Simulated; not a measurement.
Harmonic frequencies (cm⁻¹) at PBE0-D4/def2-TZVP from the program: 34, 215, 243, 361, 380, 420, 472, 627, 636, 787, 919, 998, 999, 1026, 1069, 1304, 1403, 1435, 1467, 1480, 1699, 1864, 3062, 3128, 3150, 3171, 3268.

Each molecule was computed in one conformer, which needn't be the lowest.

(1) Which molecule is it?
A. `C=C(C)C(=O)Cl`
B. `F[P+](F)(F)[Ag-][N]([SiH3])[SiH3]`
C. `F[P+](F)(F)[AlH3-]`
D. `C=CC(=O)Cl`

Results:

(1) A.

Wall times of runs on species here: PBE0-D4/def2-TZVP vibrational analysis (4 runs), 33 s to 3.1 min each. They ran on 4 threads of various AMD EPYC and Arm Neoverse processors, plus one NVIDIA H100 GPU for one of the runs. Shared hosts and GPUs; development build.
